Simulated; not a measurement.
All-electron atom: Db X in [Rn] 5f10 (the NIST ground configuration).

All-electron calculation, Dirac Kohn-Sham, Slater X-alpha with alpha = 0.809, spin-unpolarised, spherical densities, finite nucleus; open shells fill j = l - 1/2 first; Fermi nuclear charge, rms radius 5.96 fm (estimated from 0.836 A^(1/3) + 0.57 fm). Program: a radial shooting solver on a logarithmic mesh with Libxc functionals.

Energy parts (eV):
| part | energy |
|---|---|
| total | -1082782.86 |
| kinetic | 1448312.75 |
| electron-nucleus | -2892531.46 |
| Hartree | 380675.06 |
| exchange | -19239.21 |

Orbitals (lengths in bohr, moments of r in powers of bohr; r(90%) holds 90 % of the orbital's charge):
orbital  occ.  eigenvalue (eV)  <1/r>  r(90%)
1s1/2       2        -161406.6  159.1  0.0208
2s1/2       2        -31968.42  41.71  0.0729
2p1/2       2        -31069.22  41.96  0.0621
2p3/2       4        -23474.20  26.64  0.0783
3s1/2       2        -8526.656  14.87   0.177
3p1/2       2        -8093.694  14.85   0.169
3p3/2       4        -6282.712  10.76   0.199
3d3/2       4        -5597.225  10.67   0.177
3d5/2       6        -5263.238  9.978   0.184
4s1/2       2        -2454.096  6.375   0.368
4p1/2       2        -2246.813  6.285   0.366
4p3/2       4        -1742.949  4.886   0.422
4d3/2       4        -1415.839  4.720   0.421
4d5/2       6        -1329.035  4.475   0.437
4f5/2       6        -897.6930  4.253   0.423
4f7/2       8        -872.7779  4.161   0.430
5s1/2       2        -704.9426  2.935   0.722
5p1/2       2        -615.4948  2.831   0.744
5p3/2       4        -476.9090  2.292   0.857
5d3/2       4        -344.8793  2.090   0.933
5d5/2       6        -324.1807  1.991   0.969
6s1/2       2        -220.4422  1.326    1.46
6p1/2       2        -188.7846  1.232    1.56
5f5/2       6        -170.9721  1.618    1.21
5f7/2       4        -166.9054  1.582    1.23
6p3/2       4        -157.7677  1.027    1.79

The highest occupied level is 6p3/2 at -157.77 eV. Summed over all electrons, <r^2> = 31.06 bohr^2, which gives a Langevin (diamagnetic) susceptibility term of -24.6 x 10^-6 cm^3/mol. For comparison, the ionisation energy in NIST's Atomic Spectra Database is 172 eV (theoretical). In exact Kohn-Sham theory the highest level is minus the ionisation energy, but local and semilocal functionals leave it too shallow, through self-interaction and a potential that decays too fast; potentials with the right tail come closer. The density falls to 0.001 e/bohr^3 at r = 2.57 bohr.

Beside tabulated values, note that spin-unpolarised runs miss the spin-polarisation part of the exchange energy of open shells.

Run time: the run behind this took 0.16 s of wall time on one thread (processor not recorded).
